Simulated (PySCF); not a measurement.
**Worked example: chemical shift, span and skew from a shielding tensor**

C2H7N2, SMILES [NH]CCN (connectivity only; charge and spin as stated), charge -1, multiplicity 1. Atoms are numbered in the order given.

```xyz
11

N      1.8970    -0.2903    -0.5189
C      0.7414    -0.2000     0.2808
C     -0.6302     0.0804    -0.4198
N     -1.7388     0.1448     0.5627
H      2.0725     0.6432    -0.9311
H      0.7341     0.6063     1.1275
H      0.5931    -1.1605     0.8444
H     -0.8210    -0.7335    -1.1509
H     -0.5070     1.0250    -1.0037
H     -1.3523     0.5999     1.4063
H     -2.4938     0.7560     0.2360
```
Charge -1, spin multiplicity 1.

Geometry optimised at PBE-D3(BJ)/def2-SVPD. The spin state was assumed, not searched. The isomer is the one that the SMILES or the coordinates give; other isomers of the formula were not compared. Other conformers were not sampled.

GIAO shieldings from PBE/pcSseg-1 (PySCF), non-relativistic, no solvent. The symmetric part of the tensor of C3 has the principal values 82.7, 99.1, 139.6 ppm. The same nucleus in TMS has σ = 182.0 ppm at this level (PySCF, at its B3LYP-D3(BJ)/def2-TZVP geometry).

Q: Work out the isotropic shielding, the ¹³C shift against TMS, the span and the skew.

A: 
σ(iso) = (σ11 + σ22 + σ33)/3 = 107.1 ppm. δ = σ(ref) − σ(iso) = 182.0 − (107.1) = 74.9 ppm.
Span Ω = σ33 − σ11 = 56.9 ppm. Skew κ = 3(σ(iso) − σ22)/Ω = 0.42. Tumbling in solution averages the tensor to δ; in a static solid the shielding alone would spread this spin-1/2 line over Ω.
